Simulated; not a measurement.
Computed with an electronic-structure code on PBE0-D4/def2-TZVP structures; ΔE is electronic, products minus reactants. CCSD(T)/CBS is the MP2 limit (def2-TZVPP, def2-QZVPP) plus CCSD(T) − MP2 in def2-TZVPP, frozen cores. Functionals use def2-TZVPP. B3LYP here is the variant with VWN-RPA as its local correlation; programs differ in this. One conformer a species, not always the lowest.

Consider the substitution at a C–C bond: `C=C(Cl)OCC` + `O[SiH](F)O[SiH2]F` → `CO[SiH](F)O[SiH2]F` + `C=C(Cl)OC`.

| level | ΔE (kJ/mol) | difference from CCSD(T)/CBS |
| --- | --- | --- |
| PBE-D4 | 66.0 | -5.0 |
| r2SCAN-D4 | 68.0 | -3.0 |
| PBE0-D4 | 68.1 | -2.9 |
| B3LYP-D4 | 61.2 | -9.8 |
| ωB97X-V | 64.7 | -6.3 |
| B2PLYP | 67.3 | -3.7 |
| PBE | 67.8 | -3.2 |
| r2SCAN | 68.4 | -2.6 |
| PBE0 | 69.8 | -1.2 |
| B3LYP | 64.1 | -6.9 |
| HF/def2-TZVPP | 61.4 | -9.6 |
| SCS-MP2/def2-TZVPP | 69.2 | -1.8 |
| CCSD(T)/def2-TZVPP | 69.2 | -1.8 |
| HF/def2-QZVPP | 60.9 | -10.1 |
| MP2/CBS(def2) | 76.6 | 5.6 |
| CCSD/CBS(def2) | 70.6 | -0.4 |
| CCSD(T)/CBS | 71.0 | 0 |

Largest T1 diagnostic among the species: 0.012.

In def2-TZVPP, CCSD(T) changes the Hartree–Fock value by +7.8 kJ/mol (the triples alone add +0.4 kJ/mol) and MP2 changes it by +13.3 kJ/mol.

CCSD(T)/CBS has its own doubt, a few kJ/mol and more with outer-core shells, so smaller differences from it don't rank the levels.

Wall times of runs on species here (10 to 13 atoms): PBE0-D4/def2-TZVPP single point (4 runs), 2.1 to 7 s each on 2 to 4 threads, plus one NVIDIA H100 GPU for 2 of the runs; PBE0-D4/def2-TZVP vibrational analysis, 2.1 min on 4 threads. They ran on various AMD EPYC and Arm Neoverse processors. The hosts and some GPUs were shared, and the program was a development build.
